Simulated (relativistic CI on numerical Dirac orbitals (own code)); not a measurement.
# Electric-dipole lines of Rg40+

Computed by Dirac-Coulomb-Breit CI, separate exchange-only KLI orbitals for each configuration, model QED (radiative potential, 1s self-energy scaled to tabulated hydrogen-like ionisation energies up to Z = 110 and extrapolated), unscaled Slater integrals (own radial code, finite nucleus).

Configuration list (outside the closed core [Kr] 4d10 4f14): 5s2.5p6.5d3, 5s2.5p6.5d2.5f, 5s2.5p5.5d4, 5s2.5p6.5d2.5g, 5s2.5p6.5d2.6s, 5s.5p6.5d4, 5s2.5p6.5d.5f.6s, 5s2.5p6.5d2.6p, 5s.5p6.5d3.5f, 5s2.5p6.5d.5f.5g, 5s2.5p6.5d.5f2, 5s2.5p6.5f3, 5s2.5p6.5f2.5g, 5s2.5p6.5f2.6s, 5s2.5p6.5f2.6p, 5s2.5p6.5d.5g2, 5s2.5p6.5f.5g2, 5s2.5p6.5g3, 5s2.5p6.5g2.6s, 5s2.5p6.5g2.6p, 5s2.5p6.5d.6s2, 5s2.5p6.5f.6s2, 5s2.5p6.5g.6s2, 5s2.5p6.6s2.6p, 5s2.5p6.5d.5f.6p, 5s2.5p6.5f.5g.6p, 5s2.5p6.5f.6s.6p, 5s2.5p6.5f.6p2, 5p6.5d5, 5p5.5d6. Double excitations out of closed p, d and f shells are left out; levels of such configurations are missing from the list, as are those of other unlisted configurations, and high levels can miss mixing partners. These lack a partner that the ground configuration has and come out too high: 5s.5p6.5d3.5f.

```csv
λ vac (Å),Lower,Upper,A (s⁻¹),log gf,S velocity/length
46.173,5s2.5p6.5d3 2D_3/2 [1],5s2.5p6.5d2.5f 2F°_5/2 [96],6.19e+12,1.07,0.77
46.284,5s2.5p6.5d3 4P_3/2 [3],5s2.5p6.5d2.5f 2D°_5/2 [167],1.53e+12,0.47,0.78
46.337,5s2.5p6.5d3 2H_9/2 [6],5s2.5p6.5d2.5f 2H°_11/2 [172],9.41e+11,0.56,0.76
46.465,5s2.5p6.5d3 4F_5/2 [2],5s2.5p6.5d2.5f 4G°_7/2 [159],3.19e+12,0.92,0.76
46.577,5s2.5p6.5d3 2G_7/2 [5],5s2.5p5.5d4 2G°_9/2 [169],1.45e+12,0.67,0.75
46.617,5s2.5p6.5d3 2H_9/2 [6],5s2.5p6.5d2.5f 2H°_11/2 [168],5.57e+12,1.34,0.76
46.668,5s2.5p6.5d3 4F_5/2 [2],5s2.5p6.5d2.5f 4D°_5/2 [156],1.89e+12,0.57,0.77
46.727,5s2.5p6.5d3 4P_3/2 [3],5s2.5p6.5d2.5f 4F°_3/2 [160],3.63e+12,0.68,0.79
46.784,5s2.5p6.5d3 2G_7/2 [5],5s2.5p6.5d2.5f 2H°_9/2 [165],2.60e+12,0.93,0.75
46.793,5s2.5p6.5d3 2H_9/2 [6],5s2.5p6.5d2.5f 2H°_9/2 [165],9.43e+11,0.49,0.72
46.980,5s2.5p6.5d3 2D_3/2 [1],5s2.5p5.5d4 2P°_3/2 [92],1.60e+12,0.33,0.81
47.125,5s2.5p6.5d3 2G_7/2 [5],5s2.5p6.5d2.5f 4G°_7/2 [159],2.56e+12,0.83,0.76
47.327,5s2.5p6.5d3 2D_3/2 [1],5s2.5p6.5d2.5f 4D°_3/2 [88],1.99e+12,0.43,0.79
47.638,5s2.5p6.5d3 4F_7/2 [8],5s2.5p6.5d2.5f 2F°_7/2 [200],2.25e+12,0.79,0.77
47.716,5s2.5p6.5d3 4F_7/2 [8],5s2.5p6.5d2.5f 4G°_9/2 [199],2.78e+12,0.98,0.75
47.825,5s2.5p6.5d3 2D_5/2 [7],5s2.5p6.5d2.5f 2G°_7/2 [170],1.31e+12,0.56,0.80
48.017,5s2.5p6.5d3 2D_5/2 [7],5s2.5p6.5d2.5f 2D°_5/2 [167],2.66e+12,0.74,0.75
48.047,5s2.5p6.5d3 2D_5/2 [7],5s2.5p6.5d2.5f 2D°_3/2 [166],2.67e+12,0.57,0.81
48.076,5s2.5p6.5d3 4F_9/2 [9],5s2.5p6.5d2.5f 4G°_9/2 [199],2.26e+12,0.89,0.75
48.382,5s2.5p6.5d3 2D_5/2 [7],5s2.5p6.5d2.5f 2G°_7/2 [162],1.29e+12,0.56,0.79
48.798,5s2.5p6.5d3 4F_5/2 [2],5s2.5p6.5d2.5f 2F°_7/2 [134],7.57e+11,0.33,0.76
49.228,5s2.5p6.5d3 2H_9/2 [6],5s2.5p6.5d2.5f 2G°_9/2 [140],2.32e+12,0.93,0.76
52.842,5s2.5p6.5d3 4P_5/2 [12],5s2.5p6.5d2.5f 2F°_7/2 [179],1.66e+12,0.75,0.79
52.871,5s2.5p6.5d3 4F_9/2 [9],5s2.5p6.5d2.5f 2G°_9/2 [176],1.15e+12,0.68,0.76
53.645,5s2.5p6.5d3 4F_9/2 [9],5s2.5p6.5d2.5f 2H°_11/2 [172],9.39e+11,0.69,0.75
54.429,5s2.5p6.5d3 2H_11/2 [13],5s2.5p6.5d2.5f 2H°_11/2 [172],1.46e+12,0.89,0.73
54.772,5s2.5p6.5d3 2H_11/2 [13],5s2.5p5.5d4 2G°_9/2 [169],1.58e+12,0.85,0.65
54.867,5s2.5p6.5d3 4F_9/2 [9],5s2.5p5.5d4 2G°_7/2 [158],1.28e+12,0.67,0.70
55.336,5s2.5p6.5d3 2H_9/2 [6],5s2.5p5.5d4 2F°_7/2 [91],1.22e+12,0.65,0.67
55.367,5s2.5p6.5d3 2H_11/2 [13],5s2.5p6.5d2.5f 2K°_13/2 [161],7.99e+11,0.71,0.73
```

Terms are leading LS components. Brackets give the number of a level in order of energy, since labels repeat. The list gives strong lines, with weight on those to low levels, among the lowest 200 of 2680 levels, so that lines to higher ones, which can be the strongest, are missing. Levels whose partners in the same complex of configurations lie outside the list can be far off, and so can their lines. Rates are taken at the computed energies, electric ones in the length gauge. A velocity-to-length ratio far from 1 marks an uncertain rate.

At this charge energies of transitions that change n are usually good to better than 1 %, and those within a shell (Δn = 0) to a few per cent. Terms inside the open d or f shell come out 10 to 20 % too wide with unscaled integrals.

LS names give the leading component of a level, which can be under half, so a name can repeat, a term be missing and a line seem to break the LS rules.

Timing: the run behind this took 3.4 s (wall time) on one thread of Arm Neoverse V1. The host was shared, so the time is rough.
